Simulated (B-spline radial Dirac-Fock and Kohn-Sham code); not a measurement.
# Compton profile of No⁷⁺

System: the No⁷⁺ ion, configuration 1s2 2s2 2p6 3s2 3p6 3d10 4s2 4p6 4d10 4f14 5s2 5p6 5d10 5f9 6s2 6p6.

Model: the impulse approximation on relativistic Hartree-Fock (Dirac-Fock) wave functions, averaged over the configuration. Program: an atomic code on a B-spline grid. pz is in atomic units of momentum; subshell profiles are per electron, for a selection of subshells; open shells are spread over both j values by their weights.

```tsv
pz	J total	J 3s1/2	J 4d3/2	J 4d5/2	J 6p3/2
0	8.308	0.0499	0.0499	0.0516	0.312
0.2	8.274	0.0499	0.0499	0.0516	0.312
0.3	8.231	0.0498	0.0499	0.0516	0.311
0.4	8.168	0.0498	0.0499	0.0516	0.309
0.5	8.084	0.0497	0.0499	0.0516	0.305
0.6	7.977	0.0497	0.0499	0.0516	0.298
0.8	7.699	0.0495	0.0499	0.0516	0.274
1	7.348	0.0493	0.0499	0.0516	0.237
1.2	6.957	0.0490	0.0499	0.0516	0.192
1.4	6.564	0.0487	0.0499	0.0516	0.146
1.6	6.198	0.0483	0.0498	0.0515	0.104
1.8	5.876	0.0479	0.0498	0.0515	0.0707
2	5.598	0.0475	0.0498	0.0515	0.0474
2.5	5.031	0.0462	0.0497	0.0514	0.0235
3	4.508	0.0447	0.0496	0.0512	0.0212
4	3.453	0.0411	0.0485	0.0500	0.0157
5	2.647	0.0368	0.0462	0.0472	0.00649
7	1.861	0.0277	0.0367	0.0365	0.00234
10	1.238	0.0156	0.0181	0.0168	0.00127
15	0.6342	0.00547	0.00343	0.00314	0.000261
20	0.3675	0.00380	0.00213	0.00225	0.000193
30	0.1517	0.00299	0.00139	0.00131	2.51e-05
40	0.07470	0.00119	0.000499	0.000423	1.82e-05
60	0.02511	0.000144	5.52e-05	3.96e-05	8.31e-06
100	0.006320	9.78e-05	1.68e-06	< 1e-6	< 1e-6
```

J(0) = 8.308. The 6p3/2 subshell gives the largest part, 15 %.

Mean momentum ⟨p⟩ by subshell (a.u.): 1s1/2 138, 2s1/2 48.9, 2p1/2 62.8, 2p3/2 46.7, 3s1/2 23.7, 3p1/2 28.1, 3p3/2 23.3, 3d3/2 28.0, 3d5/2 26.7, 4s1/2 12.8, 4p1/2 14.4, 4p3/2 12.4, 4d3/2 14.1, 4d5/2 13.5, 4f5/2 15.0, 4f7/2 14.7, 5s1/2 6.67, 5p1/2 7.22, 5p3/2 6.29, 5d3/2 6.53, 5d5/2 6.28, 5f5/2 5.73, 5f7/2 5.61, 6s1/2 3.10, 6p1/2 3.24, 6p3/2 2.77.

Values without a named source are computed, but for edge energies of neutral atoms, which are taken from tables.
